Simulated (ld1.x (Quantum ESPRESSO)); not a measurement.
# Configuration tests for Po (Z = 84) (TM semilocal)

Po (Z = 84), norm-conserving Troullier–Martins (semilocal form), made with ld1.x (Quantum ESPRESSO) 7.5 (LDA (PZ), scalar-relativistic). Core [Xe] 4f14, reference 5d10 6s2 6p4. Waves: 6s (bound): rc 1.85 bohr; 5d (bound): rc 1.20 bohr; 6p (bound): rc 2.10 bohr. Local part: the p channel. Core correction: none.

Energies are relative to the spin-unpolarised reference configuration 5d10 6s2 6p4; without spin polarisation the order of configurations can differ from experiment. Spin-polarised rows fill each open shell by Hund’s rule, majority spin first.

```tsv
valence configuration	charge	ΔE all-electron (eV)	error AE − PS (meV)
5d10 6s2 6p3	+1	9.433	-2.6
5d10 6s2 6p2	+2	26.717	-3.5
5d9 6s2 6p4	+1	39.851	-96
5d10 6s2 6p0	+4	87.607	-6.0
5d9 6s2 6p5	0	29.283	-143
5d10 6s2 6p4 (spin-polarised)	0	-0.442	+9.4
5d10 6s2 6p3 (spin-polarised)	+1	8.223	+24
```

(1) What are ΔE and the potential's error for 5d10 6s1 6p4?

(2) What are ΔE and the potential's error for 5d10 6s2 6p1?

Levels in the configuration 5d10 6s1 6p4:

```csv
level,all-electron (eV),pseudo (eV)
5d,-43.517,-43.480
6s,-26.353,-26.335
6p,-13.951,-13.938
```

## Answers

(1) ΔE = 21.676 eV all-electron; the error (AE − PS) is +1.9 meV.

(2) ΔE = 52.592 eV all-electron; the error (AE − PS) is -3.1 meV.

Run time: the run behind this needed 2.4 s of wall time on one thread (processor not recorded).
